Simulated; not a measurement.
`[CH3][Ga]([CH3])[NH2]` + `[SiH3][O][Hf]([Cl])([Cl])[Cl]` → `[CH3][Ga]([CH3])[O][SiH3]` + `[NH2][Hf]([Cl])([Cl])[Cl]`  (redistribution)

Calculated with an electronic-structure code (gas phase, PBE0-D4/def2-TZVP geometries, no zero-point term in ΔE). CCSD(T)/CBS is the MP2 limit (def2-TZVPP, def2-QZVPP) plus CCSD(T) − MP2 in def2-TZVPP, frozen cores. Functionals use def2-TZVPP. def2 core potentials past Kr. For Ga, Hf outer-core shells are correlated without core-valence functions, which leaves a few kJ/mol of doubt a bond. Scalar relativity is left out up to krypton. Each species was taken in one conformer, which may not be the lowest.

```tsv
level	ΔE (kJ/mol)
revPBE-D4	46.6
BLYP-D4	48.4
BHLYP-D4	49.3
CCSD/def2-SVP	58.4
```

Problem. What does CCSD(T)/CBS give? (An estimate is asked.)

Solution. The program gave: +54.0 kJ/mol. The listed levels differ from it by -7.4, -5.6, -4.7, 4.4 kJ/mol.

Largest T1 diagnostic among the species: 0.014.

At CCSD(T), def2-SVP lies +4.6 kJ/mol from the extrapolated value and def2-TZVPP −0.3 kJ/mol. Leaving LDA and LC-ωPBE aside and taking each functional with its dispersion term where it has one, the values, not all of them listed here, spread over 6.2 kJ/mol, from B97M-V to B2PLYP.

CCSD(T)/CBS has its own doubt, a few kJ/mol and more with outer-core shells, so smaller differences from it don't rank the levels.

Wall-clock times of runs on species here (7 to 14 atoms): PBE-D4/def2-TZVPP single point (4 runs), 2.6 to 4.9 s each on 2 to 4 threads, plus one NVIDIA H100 GPU for 2 of the runs; PBE0-D4/def2-TZVP vibrational analysis (4 runs), 87 s to 3 min each on 2 to 4 threads, plus one NVIDIA H100 GPU for 2 of the runs. They ran on AMD EPYC 7R13 or Arm Neoverse V1 (where recorded). Some hosts and some GPUs were shared, and the program was a development build.
